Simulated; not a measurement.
# Abstraction of Cl: C2H5ClSi2 + C2H7Si2 → C2H5Si2 + C2H7ClSi2

Gas-phase species: C2H5ClSi2 `[SiH3]C#C[SiH2]Cl`, singlet; C2H7Si2 `C=C[SiH][SiH3]`, doublet; C2H5Si2 `[SiH2]C#C[SiH3]`, doublet; C2H7ClSi2 `C=C[SiH]([SiH3])Cl`, singlet. A radical takes Cl: the energy is the difference in strength between two Si–Cl bonds in different surroundings.

Shapes, held fixed at every level: PBE0-D4/def2-TZVP. Flexible molecules stand in one conformer, not always the lowest. Programs: an electronic-structure code. Electronic energies: no zero-point or thermal term.

| level | kind | ΔE (kJ/mol) |
| --- | --- | --- |
| HF/def2-TZVPP | Hartree–Fock | +10.7 |
| SPW92/def2-TZVPP | LDA | +8.3 |
| PBE-D4/def2-TZVPP | GGA | +8.2 |
| r2SCAN-D4/def2-TZVPP | meta-GGA | +10.0 |
| B3LYP-D4/def2-TZVPP | global hybrid | +8.6 |
| PBE0-D4/def2-TZVPP | global hybrid | +8.9 |
| B2PLYP/def2-TZVPP | double hybrid | +9.8 |

B2PLYP/def2-TZVPP gives ΔE = +9.8 kJ/mol; the levels span +8.2 to +10.7. The median of the levels is +8.9. No measured value is set beside it here. Spin contamination: C2H7Si2 (⟨S²⟩ up to 0.91), C2H5Si2 (⟨S²⟩ up to 0.88). Open shells run unrestricted.

Run times: 30 timed runs behind this (inputs of 9 to 12 atoms) took 1.1 s to 3.8 min of wall time each (median 4.4 s), on 2 to 4 threads of various Arm Neoverse and Intel Xeon processors (where recorded), plus one NVIDIA H100 GPU for one of the runs. Some hosts and some GPUs were shared with other jobs. The program was a development build.
